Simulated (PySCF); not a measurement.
Ligand exchange on a metal centre used in film growth or etching (Hf CH3-Br). All species are isolated molecules in the gas phase. One relaxed conformer stands for each flexible species; it need not be the lowest.

The HOMO–LUMO gap from two functionals at the same geometries (r2SCAN-D4/def2-SVP), both in PySCF: PBE-D3(BJ)/def2-TZVP and TPSSh-D3(BJ)/def2-TZVP. 

```
species                                      PBE-D3(BJ)/def2-TZVP (eV)  TPSSh-D3(BJ)/def2-TZVP (eV)
-------------------------------------------  -------------------------  ---------------------------
0 of 4 CH3 replaced by Br ([Hf(CH3)4])                            4.68                         5.83
1 of 4 CH3 replaced by Br ([Hf(CH3)3(Br)])                        4.40                         5.50
2 of 4 CH3 replaced by Br ([Hf(CH3)2(Br)2])                       4.35                         5.41
3 of 4 CH3 replaced by Br                                         4.42                         5.44
4 of 4 CH3 replaced by Br                                         4.48                         5.44
```

Over these rows, drawn at random from the members with no instability flagged (it was tested for open shells, ions and some series alone), PBE minus TPSSh-D3(BJ): mean -1.06 eV, from -1.14 eV to -0.96 eV.
